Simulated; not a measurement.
A set of 12 reactions (hydrogenolysis), with CCSD(T)/CBS values in kJ/mol:

```json
{"reaction": "`C=C[CH2][Al]([Cl])[Cl]` + H₂ → `[Cl][AlH][Cl]` + `C=CC`", "ΔE": "-15.4"}
{"reaction": "`BO[SiH](C)C` + H₂ → `C[SiH2]C` + `BO`", "ΔE": "77.9"}
{"reaction": "`C[SiH2]C(O)F` + H₂ → `OCF` + `C[SiH3]`", "ΔE": "-44.6"}
{"reaction": "`CO[SiH2]N` + H₂ → `N[SiH3]` + CH₃OH", "ΔE": "95.5"}
{"reaction": "`C[Si](F)(S)Cl` + H₂ → `C[SiH](F)Cl` + H₂S", "ΔE": "43.8"}
{"reaction": "`C[SiH2][CH2][AlH][SH]` + H₂ → `[AlH2][SH]` + `C[SiH2]C`", "ΔE": "-1.7"}
{"reaction": "`C[SiH2]C(O)F` + H₂ → `C[SiH2]CF` + H₂O", "ΔE": "-74.2"}
{"reaction": "`[SiH3][CH2][SbH2]` + H₂ → `[SbH3]` + `C[SiH3]`", "ΔE": "-33.1"}
{"reaction": "`C=C(O)SCF` + H₂ → `CF` + `C=C(O)S`", "ΔE": "-48.1"}
{"reaction": "`C[CH]([AlH2])[GeH3]` + H₂ → `[AlH3]` + `C[CH2][GeH3]`", "ΔE": "-17.3"}
{"reaction": "`CC(C)CN` + H₂ → `CC(C)C` + NH₃", "ΔE": "-96.1"}
{"reaction": "`FB(F)Cl` + H₂ → `FBF` + HCl", "ΔE": "50.3"}
```

Isolated molecules relaxed with PBE0-D4/def2-TZVP; ΔE leaves out vibrations. CBS: MP2 limit from def2 TZ/QZ plus the TZ coupled-cluster correction, frozen cores. Small cases extrapolate CCSD(T) itself. Functionals use def2-TZVPP. B3LYP here is the variant with VWN-RPA as its local correlation; programs differ in this. Elements past krypton have def2 core potentials. For Ge, Sb outer-core shells are correlated without core-valence functions, which leaves a few kJ/mol of doubt a bond. Scalar relativity is left out up to krypton. One conformer a species, not always the lowest.

(1) Give the mean, mean absolute and largest difference (level minus CCSD(T)/CBS, kJ/mol) for: PBE-D4, PBE0-D4, B3LYP-D4, ωB97X-V, PBE, B3LYP, HF/def2-TZVPP, MP2/def2-TZVPP, SCS-MP2/def2-TZVPP, HF/def2-QZVPP, MP2/def2-QZVPP, SCS-MP2/def2-QZVPP, HF/CBS(def2), MP2/CBS(def2). (An estimate is asked.)

The largest T1 diagnostic in the set is 0.014, for `[SbH3]` (customary mark 0.02).

CCSD(T)/CBS is a level of theory with its own doubt, and the functionals carry their triple-zeta basis error, so these figures describe this set and don't rank the functionals.

Results:

(1) Computed: 
| level | mean | mean absolute | largest |
| --- | --- | --- | --- |
| PBE-D4 | 3.2 | 7.3 | 12.7 |
| PBE0-D4 | -1.0 | 4.7 | -10.3 |
| B3LYP-D4 | -1.1 | 3.2 | -9.8 |
| ωB97X-V | -2.1 | 4.9 | -12.9 |
| PBE | -3.8 | 6.9 | -17.7 |
| B3LYP | -12.3 | 12.7 | -24.4 |
| HF/def2-TZVPP | -25.7 | 25.7 | -44.6 |
| MP2/def2-TZVPP | 3.8 | 4.0 | 10.0 |
| SCS-MP2/def2-TZVPP | -2.7 | 3.0 | -6.5 |
| HF/def2-QZVPP | -25.7 | 25.7 | -45.1 |
| MP2/def2-QZVPP | 5.2 | 5.2 | 10.9 |
| SCS-MP2/def2-QZVPP | -1.5 | 1.8 | -4.3 |
| HF/CBS(def2) | -25.7 | 25.7 | -45.1 |
| MP2/CBS(def2) | 6.2 | 6.4 | 11.8 |

Wall-clock times of runs on species here (2 to 16 atoms): PBE0-D4/def2-TZVPP single point (34 runs), 0.05 to 8.5 s each on 2 to 4 threads; B3LYP-D4/def2-TZVPP single point (34 runs), 0.1 to 12 s each on 2 to 4 threads; wB97X-V/def2-TZVPP single point (34 runs), 0.15 to 15 s each on 2 to 4 threads; PBE0-D4/def2-TZVP relaxation (34 runs), 0.15 s to 2 min each on 2 to 4 threads, plus one NVIDIA H100 GPU for one of the runs; CCSD(T)/def2-QZVPP single point (16 runs), 0.15 to 87 s each on 2 to 4 threads, plus one NVIDIA H100 GPU for 2 of the runs; MP2/def2-QZVPP single point (17 runs), 4.3 to 52 s each on 2 to 4 threads. They ran on various AMD EPYC, Arm Neoverse and Intel Xeon processors (where recorded). Some hosts and some GPUs were shared, and the program was a development build.
